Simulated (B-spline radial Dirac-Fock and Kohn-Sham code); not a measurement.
What relativity does to the binding energies of Md⁴⁶⁺

System: the Md⁴⁶⁺ ion, 1s2 2s2 2p6 3s2 3p6 3d10 4s2 4p6 4d10 4f9.

Both columns are ΔSCF binding energies of the configuration average from an atomic code on a B-spline grid: non-relativistic Hartree-Fock with a point nucleus, and Dirac-Fock with a finite nucleus and the Coulomb interaction alone, averaged over the two j levels with weights 2j+1.

```csv
shell,Hartree-Fock (eV),Dirac-Fock (eV),shift (eV),shift (%)
1s,124548.2,148545.1,+23996.92,+19.27
2s,23744.6,30522.5,+6777.89,+28.54
2p,23077.9,25463.0,+2385.11,+10.34
3s,7597.8,9409.1,+1811.27,+23.84
3p,7269.5,7991.2,+721.69,+9.93
3d,6665.9,6668.2,+2.24,+0.03
4s,3260.9,3831.7,+570.84,+17.51
4p,3102.3,3338.5,+236.18,+7.61
4d,2810.3,2829.8,+19.41,+0.69
4f,2428.0,2396.2,-31.78,-1.31
```

Relativity binds 1s, 2s, 2p, 3s, 3p, 3d, 4s, 4p, 4d more strongly, among those listed most of all 2s in relative terms, and 4f more weakly, because the contracted s and p shells screen the nucleus better.

Values without a named source are computed, but for edge energies of neutral atoms, which are taken from tables.
